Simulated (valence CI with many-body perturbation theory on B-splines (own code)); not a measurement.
## From CI to CI+MBPT in Hs⁴⁵⁺

Computed by valence CI with perturbative core correlation (CI+MBPT): three valence electrons over a frozen Dirac-Fock core [Kr] 4d10 4f14, radial functions for each j: 11 s, 11 p, 9 d, 7 f, 5 g, 2 h, 1 i, with the one-electron correlation potential Σ1, the two-electron term Σ2, the three-electron term Σ3, Breit, model QED; selected CI, second order for the rest (own B-spline code, finite nucleus).

No measured spectrum was set against this ion. As an estimate, large intervals hold to a few tenths of a per cent, small ones and those within an open d or f shell to about a per cent. The list stops below the first excitations out of the core. The start configuration was taken from a lighter ion of the sequence.

Each rung adds one term. CI alone is the Dirac-Coulomb CI over the frozen core; QED comes last and gives the full result, which names the levels. Energies are above (5s^2 5p1/2) J=1/2 on the same rung, in cm⁻¹.

Levels are named by their leading jj configuration (3d3/2^4 stands for four electrons in 3d with j = 3/2), which in mixed levels can hold well under half, so a name can repeat and another be missing. Letters in brackets count levels of one name in rising energy.

```tsv
Level	CI alone	+ Σ1	+ Σ2	+ Σ3	+ Breit	Full
(5s 5p1/2^2) J=1/2	837973	837273	838039	838049	849091	836668
(5s^2 5p3/2) J=3/2	1731370	1739800	1743080	1743140	1724650	1724770
(5s 5p1/2 5p3/2) J=3/2 [a]	2468150	2475810	2486830	2487040	2479510	2467250
(5s 5p1/2 5p3/2) J=5/2	2531650	2539370	2546290	2546440	2538530	2526310
(5s 5p1/2 5p3/2) J=3/2 [b]	2609870	2617650	2617600	2617630	2609700	2597630
(5s 5p1/2 5p3/2) J=1/2	2618700	2626430	2622590	2622690	2615060	2602860
```

Task: How does the ionisation energy move along the ladder, and which term matters most?

Result: CI alone 2017.5, + Σ1 2021.0, + Σ2 2021.6, + Σ3 2021.6, + Breit 2017.7, + QED 2017.3 eV. The largest step is Breit, -4.0 eV.

Timing: the calculation behind this took 95 s of wall time on one thread of Arm Neoverse V1. The host was shared with other jobs.
